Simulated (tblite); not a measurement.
Compound: C5H8BNS.
SMILES with atom numbers: `[CH3:1][S:2][N:3]1[BH:4][CH:5]=[CH:6][CH:7]=[CH:8]1` (hydrogens: H9, H10, H11 on C1; H12 on B4; H13 on C5; H14 on C6; H15 on C7; H16 on C8)

Computed with GFN2-xTB (tblite), gas phase: L-BFGS steps from a force-field or distance-geometry start until the largest atomic force falls under 0.01 eV/Å.

Geometry at step 1:
```
atom  x, y, z in Å
C1     -2.7670   -0.3091   -0.1445
S2     -1.7546    0.0404   -1.6222
N3     -0.2161    0.0728   -0.7166
B4      0.5774   -1.1614   -0.5710
C5      1.8871   -1.0411    0.2263
C6      2.2356    0.1982    0.7173
C7      1.4137    1.3509    0.5178
C8      0.2194    1.2829   -0.1785
H9     -3.8150   -0.3814   -0.4356
H10    -2.4478   -1.2564    0.3093
H11    -2.6437    0.5109    0.5748
H12     0.2308   -2.2216   -1.0123
H13     2.5531   -1.8876    0.4089
H14     3.1676    0.2842    1.2685
H15     1.7124    2.3193    0.9237
H16    -0.3605    2.2079   -0.2773
```

Problem. Give the atomic forces at this geometry.

Solution. 
```
atom  Fx (eV/Å)  Fy (eV/Å)  Fz (eV/Å)
  C1     -0.168     -0.038      0.255
  S2      0.811      0.106      1.087
  N3      0.707      0.046      0.121
  B4     -0.173      0.480      0.098
  C5     -0.572      0.854     -0.150
  C6     -0.267     -0.380     -0.266
  C7     -0.546     -0.440     -0.365
  C8      0.676     -1.003      0.115
  H9      0.186      0.040     -0.083
 H10     -0.025      0.305     -0.224
 H11     -0.024     -0.248     -0.245
 H12     -0.132      0.786      0.090
 H13     -0.236      0.343     -0.060
 H14     -0.136      0.306      0.003
 H15     -0.058     -0.424     -0.132
 H16     -0.044     -0.734     -0.243
```

The largest, 1.36 eV/Å, acts on S2; the rms over all components is 0.414 eV/Å. The forces sum to zero within rounding, as they must for an isolated molecule in no field.

Problem. Give the force on S2 in Eh/bohr and in nN.

Solution. 1.360 eV/Å ÷ 51.422 = 0.02645 Eh/bohr, and 1.360 eV/Å × 1.602 = 2.18 nN.

Problem. How far is this geometry from the end of the optimisation?

Solution. 0.295 eV above it, and 0.154 Å rms away after alignment. The bonds farthest from their final lengths, with half the difference of the two atoms' forces along the bond (positive lengthens):

| bond | now (Å) | final (Å) | force along bond (eV/Å) |
| --- | --- | --- | --- |
| S2–N3 | 1.786 | 1.733 | -0.29 |
| N3–B4 | 1.474 | 1.423 | -0.42 |
| N3–C8 | 1.394 | 1.357 | -0.46 |
| B4–H12 | 1.200 | 1.170 | -0.14 |
| C7=C8 | 1.384 | 1.357 | -0.63 |
| B4–C5 | 1.538 | 1.513 | -0.22 |

The angle farthest from its final value is C5–B4–H12, 120.4° against 126.4°.

Of the 6 listed bonds off by 0.010 Å or more, this force points towards the final length in 6.

The cost below is that of the whole relaxation. Time: 0.29 s of wall time. Hardware: one thread of an AMD EPYC 9R45, no GPU (shared host).
